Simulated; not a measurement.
Values are calculated unless marked as measured or tabulated.
Bh VII, configuration [Rn] 5f14 6f1 (not the ground configuration).

Level of theory: scalar-relativistic Kohn-Sham, LDA (Slater exchange, Perdew-Wang correlation), spin-polarised, spherical densities, point nucleus; open shells are filled with parallel spins first (spin-orbit coupling, left out, can overturn this in heavy ions) (a radial shooting solver on a logarithmic mesh with Libxc functionals).

Energy parts (eV):
part                       energy
total                 -1130376.32
kinetic                1458390.44
electron-nucleus      -2972827.57
Hartree                 400499.93
exchange-correlation    -16439.12

Orbitals (lengths in bohr, moments of r in powers of bohr; <r^-3> diverges for s and p1/2; r(max) is where P^2 peaks):
orbital  occ.  eigenvalue (eV)       <r^4>   <1/r>    r(max)  <r^-3>
1s up       1        -170746.4   8.180e-08   169.6  0.005890       -
1s down     1        -170746.4   8.180e-08   169.6  0.005890       -
2s up       1        -34058.10  0.00001029   39.92   0.03731       -
2s down     1        -34058.10  0.00001029   39.92   0.03731       -
2p up       3        -26277.80  0.00001162   29.46   0.03391   93400
2p down     3        -26277.80  0.00001162   29.46   0.03391   93400
3s up       1        -9055.778   0.0003650   14.34    0.1073       -
3s down     1        -9055.762   0.0003650   14.34    0.1073       -
3p up       3        -6968.803   0.0005126   11.50    0.1148   24100
3p down     3        -6968.787   0.0005126   11.50    0.1148   24100
3d up       5        -5603.829   0.0004078   10.43   0.09467    2256
3d down     5        -5603.815   0.0004078   10.43   0.09467    2256
4s up       1        -2567.278    0.006910   6.271    0.2379       -
4s down     1        -2567.267    0.006910   6.271    0.2379       -
4p up       3        -1892.049     0.01080   5.188    0.2634    6846
4p down     3        -1892.039     0.01080   5.188    0.2634    6846
4d up       5        -1372.324     0.01314   4.659    0.2659   600.1
4d down     5        -1372.313     0.01314   4.659    0.2659   600.1
4f up       7        -870.8624     0.01241   4.312    0.2249   140.3
4f down     7        -870.8469     0.01241   4.312    0.2249   140.3
5s up       1        -687.9414      0.1042   2.948    0.4773       -
5s down     1        -687.9049      0.1042   2.948    0.4773       -
5p up       3        -466.2077      0.1871   2.437    0.5429    1889
5p down     3        -466.1695      0.1871   2.437    0.5429    1889
5d up       5        -281.3777      0.3365   2.066    0.6002   142.8
5d down     5        -281.3425      0.3365   2.066    0.6002   142.8
5f up       7        -111.8010       1.066   1.590    0.6855   21.94
5f down     7        -111.7501       1.058   1.591    0.6854   21.96
6s up       1        -173.7088       2.006   1.302    0.9689       -
6s down     1        -173.6444       1.997   1.303    0.9688       -
6p up       3        -116.9641       4.689   1.020     1.172   356.1
6p down     3        -116.7571       4.623   1.023     1.171   358.3
6d up       0         -70.9671       14.28  0.7590     1.495   19.18
6d down     0         -70.3804       13.81  0.7657     1.488   19.62
6f up       1         -38.1677       83.32  0.4783     2.353   1.909
6f down     0         -36.9852       84.92  0.4805     2.329   1.950
7s up       0         -65.8922       36.16  0.5983     2.056       -
7s down     0         -64.7977       35.58  0.6029     2.043       -
7p up       0         -50.3622       78.55  0.4894     2.532   89.55
7p down     0         -49.1031       79.47  0.4892     2.523   89.59
7f up       0         -22.6018       814.8  0.2904     4.766  0.9387
7f down     0         -22.1892       872.4  0.2846     4.842  0.9025

The highest occupied level is 6f up at -38.168 eV. The configuration is held as typed, so some empty levels lie below it. The density falls to 0.001 e/bohr^3 at r = 3.71 bohr. Summed over all electrons, <r^2> = 42.44 bohr^2, which gives a Langevin (diamagnetic) susceptibility term of -33.6 x 10^-6 cm^3/mol. Spin moment in Bohr magnetons: 1.

The calculation behind this took 0.41 s on one thread (processor not recorded).
